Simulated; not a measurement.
Reactions of C$_{3}$H$_{10}$AlN (`CN(C)[CH2][AlH2]`).

Calculated with an electronic-structure code (gas phase, PBE0-D4/def2-TZVP geometries, no zero-point term in ΔE). CCSD(T)/CBS is the MP2 limit (def2-TZVPP, def2-QZVPP) plus CCSD(T) − MP2 in def2-TZVPP, frozen cores. This one scheme is used for every species. Double bonds are as drawn, so ΔE can hold a change between cis and trans. Functionals use def2-TZVPP. B3LYP here is the variant with VWN-RPA as its local correlation; programs differ in this. Each species was taken in one conformer, which may not be the lowest.

```json
{"reaction": "`CN(C)[CH2][AlH2]` + `N=CO` → `O/C=N/[CH2][AlH2]` + `CNC`", "CCSD(T)/CBS(def2) (kcal/mol)": "1.6"}
{"reaction": "`CN(C)[CH2][AlH2]` + `O[SiH2]N[SiH3]` → `O[SiH2]N[SiH2][AlH2]` + `CN(C)C`", "CCSD(T)/CBS(def2) (kcal/mol)": "-2.7"}
{"reaction": "`CN(C)[CH2][AlH2]` + `BN` → `B[NH][AlH2]` + `CN(C)C`", "CCSD(T)/CBS(def2) (kcal/mol)": "-24.2"}
{"reaction": "`CN(C)[CH2][AlH2]` + H₂O → `CN(C)CO` + `[AlH3]`", "CCSD(T)/CBS(def2) (kcal/mol)": "?"}
{"reaction": "`CN(C)[CH2][AlH2]` + `N/C=C/C=O` → `N/[C]([AlH2])=C\\C=O` + `CN(C)C`", "CCSD(T)/CBS(def2) (kcal/mol)": "?"}
{"reaction": "`CN(C)[CH2][AlH2]` + `BOB[SiH3]` → `BOB[SiH2][AlH2]` + `CN(C)C`", "CCSD(T)/CBS(def2) (kcal/mol)": "-8.6"}
{"reaction": "`CN(C)[CH2][AlH2]` + `C[Si](O)(F)F` → `C[Si](F)(F)[O][AlH2]` + `CN(C)C`", "CCSD(T)/CBS(def2) (kcal/mol)": "-44.4"}
```

Q: Fill in the missing values. (An estimate is asked.)

A: Computed: `CN(C)[CH2][AlH2]` + H₂O → `CN(C)CO` + `[AlH3]`: +12.2 kcal/mol; `CN(C)[CH2][AlH2]` + `N/C=C/C=O` → `N/[C]([AlH2])=C\C=O` + `CN(C)C`: -2.3 kcal/mol.

Largest T1 diagnostic: 0.017, for `BOB[SiH2][AlH2]`.

Wall-clock times of runs on species here (3 to 15 atoms): PBE0-D4/def2-TZVPP single point (18 runs), 0.2 to 4.7 s each; PBE0-D4/def2-TZVP relaxation (18 runs), 0.8 s to 2.9 min each; MP2/def2-QZVPP single point (14 runs), 8.5 to 37 s each; CCSD(T)/def2-TZVPP single point (18 runs), 0.3 s to 6.8 min each. They ran on 2 to 4 threads of various AMD EPYC, Arm Neoverse and Intel Xeon processors (where recorded). Some hosts were shared with other jobs. The program was a development build.
